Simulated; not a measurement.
The numbers below are computed, except where a source is named.
Question: Isoelectronic series with 9 electrons, all held in the configuration [He] 2s2 2p5, which need not be the ground one along the series. Level of theory: Dirac Kohn-Sham, PBE, spin-unpolarised, spherical densities, point nucleus; open shells fill j = l - 1/2 first (a radial shooting solver on a logarithmic mesh with Libxc functionals). Total energies (hartree) and mean radii <r> (bohr):

ion,E (hartree),2p3/2,2p1/2
F,-99.74517,1.106,1.103
Cl8+,-433.56393,0.3871,0.3851
Mn16+,-1012.26862,0.2379,0.2352
As24+,-1841.57542,0.1717,0.1684
Nb32+,-2930.19888,0.1342,0.1301
La48+,-5937.9740,0.09302,0.08732
Tb56+,-7895.0562,0.08045,0.07391
Ta64+,-10190.4007,0.07074,0.06332
Tl72+,-12863.1722,0.06301,0.05465
Ac80+,-15967.8065,0.05669,0.04732
Bk88+,-19582.9985,0.05142,0.04095
Db96+,-23829.3157,0.04695,0.03524

Estimate the row of In40+.

Answer: E (hartree) -4290.24044; 2p3/2 0.1100; 2p1/2 0.1051.

Run times: 13 timed runs behind this needed 0.05 to 0.06 s of wall time each (median 0.05 s), on one thread (processor not recorded).
